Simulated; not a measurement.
Consider the formal exchange of groups at a B–Si bond: `CB[SiH](O)I` + `C=CCl` → `CB/C=C/Cl` + `O[SiH2]I`.

Gas-phase electronic energies from the program, PBE0-D4/def2-TZVP geometries. CCSD(T)/CBS is the MP2 limit (def2-TZVPP, def2-QZVPP) plus CCSD(T) − MP2 in def2-TZVPP, frozen cores. This one scheme is used for every species. DFT in def2-TZVPP. B3LYP here is the variant with VWN-RPA as its local correlation; programs differ in this. Elements past krypton have def2 core potentials. For I outer-core shells are correlated without core-valence functions, which leaves a few kJ/mol of doubt a bond. One conformer a species, not always the lowest.

```tsv
level	ΔE (kcal/mol)	difference from CCSD(T)/CBS
PBE-D4	-7.8	1.8
B3LYP-D4	-9.7	-0.1
B2PLYP	-11.2	-1.6
B3LYP	-10.9	-1.3
HF/def2-TZVPP	-13.1	-3.5
CCSD/def2-TZVPP	-10.2	-0.6
MP2/def2-QZVPP	-11.2	-1.6
SCS-MP2/def2-QZVPP	-11.4	-1.8
MP2/CBS(def2)	-11.1	-1.5
CCSD/CBS(def2)	-9.9	-0.3
CCSD(T)/CBS	-9.6	0
```

Largest T1 diagnostic among the species: 0.011.

In def2-TZVPP, CCSD(T) changes the Hartree–Fock value by +3.2 kcal/mol (the triples alone add +0.3 kcal/mol) and MP2 changes it by +1.8 kcal/mol. From PBE to PBE0 (25 % exact exchange), in def2-TZVPP and without D4, ΔE moves by −0.8 kcal/mol.

CCSD(T)/CBS has its own doubt, a few kJ/mol and more with outer-core shells, so smaller differences from it don't rank the levels.

Wall-clock times of runs on species here (6 to 11 atoms): PBE-D4/def2-TZVPP single point (4 runs), 0.55 to 12 s each; CCSD(T)/def2-TZVPP single point (4 runs), 4.2 s to 4.7 min each. They ran on 2 to 4 threads of various AMD EPYC, Arm Neoverse and Intel Xeon processors. The hosts were shared, so the times are rough. The program was a development build.
